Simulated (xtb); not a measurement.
xtb input (GFN2-xTB):

```bash
xtb mol.xyz --gfn 2 --ohess tight --chrg 0 --uhf 0
```
mol.xyz:
```
4

Sr     0.92079088    -0.32102124    -0.50963035
F      1.09669500     1.51726764    -1.34721509
O     -0.89366233    -0.28904676     0.61209302
H     -1.10685558    -0.92339549     1.27788279
```

End of the output:

```
    mode    ω/cm⁻¹     T·S(HO)/kcal·mol⁻¹    T·S(FR)/kcal·mol⁻¹   T·S(vib)
   ------------------------------------------------------------------------
       1    112.77    -0.96023 ( 96.28%)    -0.81513 (  3.72%)    -0.95483
       2    155.55    -0.77616 ( 98.94%)    -0.71999 (  1.06%)    -0.77557
   ------------------------------------------------------------------------

   temp. (K)  partition function   enthalpy   heat capacity  entropy
                                   cal/mol     cal/K/mol   cal/K/mol   J/K/mol
 298.15  VIB   7.53                 1433.569      8.125      8.800
         ROT  0.569E+05              888.752      2.981     24.740
         INT  0.429E+06             2322.322     11.106     33.540
         TR   0.133E+28             1481.254      4.968     40.332
         TOT                        3803.5757    16.0740    73.8723   309.0816

       T/K    H(0)-H(T)+PV         H(T)/Eh          T*S/Eh         G(T)/Eh
   ------------------------------------------------------------------------
    298.15    0.606138E-02    0.177418E-01    0.350991E-01   -0.173573E-01
   ------------------------------------------------------------------------

         :::::::::::::::::::::::::::::::::::::::::::::::::::::
         ::                  THERMODYNAMIC                  ::
         :::::::::::::::::::::::::::::::::::::::::::::::::::::
         :: total free energy          -9.855334340167 Eh   ::
         ::.................................................::
         :: total energy               -9.837977012238 Eh   ::
         :: zero point energy           0.011680388081 Eh   ::
         :: G(RRHO) w/o ZPVE           -0.029037716009 Eh   ::
         :: G(RRHO) contrib.           -0.017357327929 Eh   ::
         :::::::::::::::::::::::::::::::::::::::::::::::::::::

optimized geometry written to: xtbopt.xyz

           -------------------------------------------------
          | TOTAL ENERGY               -9.837977012238 Eh   |
          | TOTAL ENTHALPY             -9.820235240483 Eh   |
          | TOTAL FREE ENERGY          -9.855334340167 Eh   |
          | GRADIENT NORM               0.000683010204 Eh/α |
          | HOMO-LUMO GAP               1.798534268747 eV   |
           -------------------------------------------------

------------------------------------------------------------------------
------------------------------------------------------------------------
 total:
 SCF:
 ANC optimizer:
 analytical hessian:
```
